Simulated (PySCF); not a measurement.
Compound: C₂H₇AlIN.
SMILES with atom numbers: `[CH3:1][N:2]([CH3:3])[AlH:4][I:5]` (hydrogens: H6, H7, H8 on C1; H9, H10, H11 on C3; H12 on Al4)

Computed by this run: PySCF, PBE0-D3(BJ)/def2-SVP geometry optimisation, gas phase, def2 core potentials past Kr; density fitting, grid level 1; the optimiser is geomeTRIC in internal coordinates, started from a GFN2-xTB structure with every atom displaced at random (about 0.01 Å).

Step 1: E = -18366.4499 eV
```
atom  x, y, z in Å  |  force x, y, z in eV/Å
C1     -1.0536   -0.9948    0.0176    0.048   0.149  -0.062
N2      0.0247   -0.0320    0.0007    0.190  -0.115  -0.019
C3     -0.4261    1.3362   -0.0498    0.095  -0.060   0.014
Al4     1.7095   -0.6200    0.0368   -0.263   0.264  -0.004
I5      3.5229    1.0651    0.0166    0.065   0.001  -0.004
H6     -1.6967   -0.8967   -0.8795    0.020  -0.082  -0.004
H7     -1.7108   -0.8509    0.8961   -0.006  -0.081   0.051
H8     -0.6459   -2.0196    0.0447   -0.161   0.014   0.011
H9     -1.0283    1.5356   -0.9595    0.009   0.004   0.076
H10    -1.0465    1.5890    0.8306   -0.088   0.009  -0.015
H11     0.4312    2.0247   -0.0504    0.000   0.037  -0.048
H12     1.9595   -2.1649    0.0873    0.093  -0.139   0.003
```

Step 2: E = -18366.4558 eV
```
atom  x, y, z in Å  |  force x, y, z in eV/Å
C1     -1.0565   -0.9842    0.0163    0.048   0.012  -0.008
N2      0.0367   -0.0352    0.0020   -0.129  -0.075  -0.003
C3     -0.4309    1.3270   -0.0468    0.118   0.067   0.022
Al4     1.7212   -0.6057    0.0386   -0.071   0.031  -0.003
I5      3.5679    1.0505    0.0138   -0.026  -0.017  -0.002
H6     -1.6968   -0.8844   -0.8821    0.021  -0.005  -0.007
H7     -1.7141   -0.8383    0.8954    0.019  -0.007   0.011
H8     -0.6837   -2.0201    0.0456   -0.009  -0.010   0.006
H9     -1.0371    1.5162   -0.9538   -0.006   0.008   0.006
H10    -1.0649    1.5709    0.8278   -0.014  -0.006  -0.010
H11     0.4125    2.0335   -0.0520   -0.002   0.009  -0.014
H12     1.9853   -2.1582    0.0865    0.052  -0.006   0.001
```

Task: Estimate the geometry and energy of step 3. (The exact step hangs on the optimiser's Hessian estimate; all steps are aligned on step 2, rigid shifts and turns removed.)

Result: E = -18366.4581 eV, largest force 0.119 eV/Å
```
atom  x, y, z in Å  |  force x, y, z in eV/Å
C1     -1.0631   -0.9920    0.0156   -0.054   0.106   0.009
N2      0.0266   -0.0399    0.0022   -0.029  -0.080   0.007
C3     -0.4161    1.3316   -0.0450   -0.054  -0.004   0.017
Al4     1.7082   -0.6075    0.0393    0.045  -0.054  -0.002
I5      3.5324    1.0714    0.0097    0.016  -0.002  -0.001
H6     -1.7011   -0.8973   -0.8845   -0.004   0.012  -0.003
H7     -1.7209   -0.8501    0.8956    0.003   0.012  -0.010
H8     -0.6954   -2.0290    0.0471    0.062  -0.006   0.002
H9     -1.0195    1.5318   -0.9508   -0.012   0.007  -0.025
H10    -1.0514    1.5849    0.8263    0.016  -0.004   0.000
H11     0.4371    2.0269   -0.0518   -0.005  -0.035   0.007
H12     2.0028   -2.1588    0.0876    0.017   0.048   0.000
```

The energy changes by -0.0023 eV. The first-order estimate −F·Δx gives -0.0055 eV and the mean of the old and new forces, exact on a quadratic surface, -0.0016 eV. The step makes an angle of 70° with the force vector and moves no atom by more than 0.041 Å.

The cost below is that of the whole optimisation. Time: 34 s; peak memory 0.51 GiB. Hardware: one thread of an Arm Neoverse V2, no GPU, on a shared host.
